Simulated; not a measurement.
Results of a calculation; reference values are marked as such.
Np LXXXI, configuration [Ne] 3s2 3p1 (the NIST ground configuration). Level of theory: scalar-relativistic Kohn-Sham, r2SCAN, spin-polarised, spherical densities, finite nucleus; open shells are filled with parallel spins first (spin-orbit coupling, left out, can overturn this in heavy ions); meta-GGA in the generalised Kohn-Sham scheme; Fermi nuclear charge, rms radius 5.7436 fm (a radial shooting solver on a logarithmic mesh with Libxc functionals).

Normalised radial functions P(r) = r R(r), r in bohr:

| r | 2p up |
|---|---|
| 0.0005973 | 0.0183 |
| 0.0008225 | 0.0306 |
| 0.001133 | 0.0509 |
| 0.00156 | 0.0848 |
| 0.002165 | 0.1425 |
| 0.002982 | 0.2353 |
| 0.004107 | 0.3855 |
| 0.005656 | 0.6230 |
| 0.007788 | 0.9862 |
| 0.01073 | 1.5131 |
| 0.01477 | 2.2185 |
| 0.02034 | 3.0501 |
| 0.02801 | 3.8308 |
| 0.03858 | 4.2434 |
| 0.05312 | 3.9524 |
| 0.07316 | 2.9008 |
| 0.1007 | 1.5352 |
| 0.1387 | 0.5202 |
| 0.1911 | 0.0953 |
| 0.2631 | 0.0075 |
| 0.3624 | 0.0002 |

2p up: eigenvalue -26092 eV, 0 radial nodes, <r> = 0.0519 bohr, 90 % of the charge inside 0.0847 bohr.

Run time: the run behind this took 0.1 s on one thread of Arm Neoverse V2. The host was shared, so the time is rough.
